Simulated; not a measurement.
Fr3+, configuration [Xe] 4f14 5d8 6s2 6p4 7s2 (not the ground configuration). Method: Dirac Kohn-Sham, PBE, spin-unpolarised, spherical densities, finite nucleus; open shells fill j = l - 1/2 first; Fermi nuclear charge, rms radius 5.6951 fm; computed with a radial shooting solver on a logarithmic mesh with Libxc functionals.

Radial electron density D(r) = 4 pi r^2 rho(r):

r (bohr),D(r) (e/bohr)
0.0007871,12.22
0.001075,18.90
0.001469,28.64
0.002007,42.28
0.002742,60.28
0.003745,82.01
0.005076,104.2
0.006935,123.0
0.009474,131.2
0.01294,126.2
0.01768,116.6
0.02416,121.0
0.033,146.8
0.04509,166.0
0.06159,148.6
0.08415,133.0
0.115,155.5
0.157,140.5
0.2128,95.89
0.2908,107.7
0.3972,92.10
0.5427,45.56
0.7414,30.93
1.013,18.97
1.384,9.460
1.89,4.813
2.583,1.944
3.528,0.9981
4.82,0.2631
6.585,0.01694
8.996,0.0001640

D(r) has 4 maxima, at r = 0.00978, 0.0454, 0.127, 0.320 bohr, and minima at 0.0196, 0.0808, 0.229 bohr, inside which lie 2.06, 10.99, 30.20 electrons.

Time and hardware: the run behind this took 0.19 s on one thread (processor not recorded).
